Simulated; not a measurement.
Results of a calculation; reference values are marked as such.
Neutral titanium, configuration [Ar] 3d2 4s2 (the NIST ground configuration). Code: a radial shooting solver on a logarithmic mesh with Libxc functionals. Model: scalar-relativistic Kohn-Sham, OLYP, spin-polarised, spherical densities, point nucleus; open shells are filled with parallel spins first.

X-ray form factor f0, the Fourier transform of the density (f0(0) = 22):

sin(theta)/lambda (1/angstrom)  f0 (electrons)
0.05                                    21.196
0.1                                     19.451
0.15                                    17.649
0.2                                     16.035
0.25                                    14.570
0.3                                     13.215
0.4                                     10.885
0.5                                      9.172
0.6                                      8.018
0.8                                      6.671
1                                        5.745
1.25                                     4.653
1.5                                      3.660
2                                        2.292

The run behind this took 0.2 s of wall time on one thread (processor not recorded).
